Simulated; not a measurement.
The same ligand exchange along the group B, Al, In.

Isolated molecules relaxed with PBE0-D4/def2-TZVP; ΔE leaves out vibrations. CCSD(T)/CBS adds triple-zeta CCSD(T) − MP2 to the extrapolated MP2 energy (def2 sets, frozen cores). Elements past krypton have def2 core potentials. For Ge, I, In outer-core shells are correlated without core-valence functions, which leaves a few kJ/mol of doubt a bond. Scalar relativity is left out up to krypton.

(1) Order these by ΔE at CCSD(T)/CBS, lowest first. (Best estimate.)
A. `C[B](F)[GeH3]` + HI → `CB(F)I` + GeH₄
B. `[CH3][Al]([F])[GeH3]` + HI → `[CH3][Al]([F])[I]` + GeH₄
C. `[CH3][In]([F])[GeH3]` + HI → `[CH3][In]([F])[I]` + GeH₄

Largest T1 diagnostic: 0.014, for `[CH3][In]([F])[GeH3]`.

Results:

(1) B (-1.35 eV), C (-0.99 eV), A (-0.86 eV).

Wall times of runs on species here: PBE0-D4/def2-TZVP vibrational analysis (8 runs), 3.6 s to 2.6 min each. They ran on 2 to 4 threads of AMD EPYC 9R45 or Arm Neoverse V2 (where recorded). Some shared hosts; development build.
